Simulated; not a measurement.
Ga IV, configuration [Ar] 3d10 (the NIST ground configuration).

All-electron calculation, non-relativistic Kohn-Sham, PBE, spin-polarised, spherical densities, point nucleus. Program: a radial shooting solver on a logarithmic mesh with Libxc functionals.

Energy parts (eV):
total: -52312.809
kinetic: 52279.059
electron-nucleus: -124298.113
Hartree: 21718.446
exchange-correlation: -2012.201

Orbitals (lengths in bohr, moments of r in powers of bohr; r(90%) holds 90 % of the orbital's charge):
orbital  occ.  eigenvalue (eV)     <r^2>  <1/r>  r(90%)
1s          2        -10125.46  0.003273  30.51  0.0880
2s          2        -1265.290   0.05781  6.678   0.342
2p          6        -1124.854   0.04521  6.646   0.314
3s          2        -176.6804    0.5066  2.137   0.992
3p          6        -131.0986    0.5501  2.012    1.05
3d         10         -52.8523    0.7869  1.676    1.34

The highest occupied level is 3d at -52.852 eV. Summed over all electrons, <r^2> = 12.58 bohr^2, which gives a Langevin (diamagnetic) susceptibility term of -9.96 x 10^-6 cm^3/mol. The electron density at the nucleus is 2.04e+04 e/bohr^3. Virial ratio -V/T = 2.00065.

The calculation behind this took 0.23 s (wall time) on one thread (processor not recorded).
